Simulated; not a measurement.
Species: Cm+. Configuration: [Rn] 5f7 7s2 (the NIST ground configuration).

Method: Dirac Kohn-Sham, relativistic LDA (MacDonald-Vosko exchange, VWN5 correlation), spin-unpolarised, spherical densities, finite nucleus; open shells fill j = l - 1/2 first; Fermi nuclear charge, rms radius 5.8153 fm; computed with a radial shooting solver on a logarithmic mesh with Libxc functionals.

Energy parts (eV):
total: -850212.68
kinetic: 1059627.96
electron-nucleus: -2212955.17
Hartree: 314606.22
exchange-correlation: -11491.69

Orbitals (lengths in bohr, moments of r in powers of bohr; r(max) is where P^2 peaks):
| orbital | occ. | eigenvalue (eV) | r(max) | <r^4> |
|---|---|---|---|---|
| 1s1/2 | 2 | -127334.9 | 0.007561 | 1.591e-07 |
| 2s1/2 | 2 | -24204.27 | 0.04571 | 0.00002108 |
| 2p1/2 | 2 | -23410.28 | 0.03221 | 0.00001187 |
| 2p3/2 | 4 | -18749.43 | 0.04163 | 0.00002396 |
| 3s1/2 | 2 | -6206.450 | 0.1292 | 0.0007463 |
| 3p1/2 | 2 | -5837.428 | 0.1191 | 0.0006258 |
| 3p3/2 | 4 | -4749.978 | 0.1378 | 0.001043 |
| 3d3/2 | 4 | -4163.132 | 0.1054 | 0.0006506 |
| 3d5/2 | 6 | -3946.406 | 0.1103 | 0.0007515 |
| 4s1/2 | 2 | -1627.740 | 0.2866 | 0.01480 |
| 4p1/2 | 2 | -1457.701 | 0.2819 | 0.01486 |
| 4p3/2 | 4 | -1167.602 | 0.3176 | 0.02353 |
| 4d3/2 | 4 | -896.1338 | 0.3043 | 0.02396 |
| 4d5/2 | 6 | -843.2209 | 0.3144 | 0.02714 |
| 4f5/2 | 6 | -483.8990 | 0.2641 | 0.02672 |
| 4f7/2 | 8 | -469.5451 | 0.2684 | 0.02836 |
| 5s1/2 | 2 | -376.7963 | 0.5879 | 0.2515 |
| 5p1/2 | 2 | -308.1324 | 0.6017 | 0.2950 |
| 5p3/2 | 4 | -235.3874 | 0.6743 | 0.4732 |
| 5d3/2 | 4 | -134.2499 | 0.7198 | 0.7585 |
| 5d5/2 | 6 | -123.3282 | 0.7432 | 0.8730 |
| 6s1/2 | 2 | -63.0927 | 1.238 | 5.984 |
| 6p1/2 | 2 | -42.6970 | 1.343 | 9.584 |
| 6p3/2 | 4 | -30.8443 | 1.544 | 17.96 |
| 5f5/2 | 6 | -15.2498 | 0.9119 | 6.903 |
| 5f7/2 | 1 | -13.8502 | 0.9303 | 8.075 |
| 7s1/2 | 2 | -10.6987 | 3.075 | 265.2 |
| 6d3/2 | 0 | -9.3929 | 2.106 | 117.1 |
| 6d5/2 | 0 | -8.6447 | 2.218 | 144.8 |
| 7p1/2 | 0 | -6.9441 | 3.696 | 583.0 |
| 7p3/2 | 0 | -5.6922 | 4.265 | 973.5 |

The highest occupied level is 7s1/2 at -10.699 eV. The density falls to 0.001 e/bohr^3 at r = 4.80 bohr. The electron density at the nucleus is 8.51e+06 e/bohr^3. Summed over all electrons, <r^2> = 78.35 bohr^2, which gives a Langevin (diamagnetic) susceptibility term of -62.1 x 10^-6 cm^3/mol.

Run time: the calculation behind this took 0.21 s on one thread (processor not recorded).
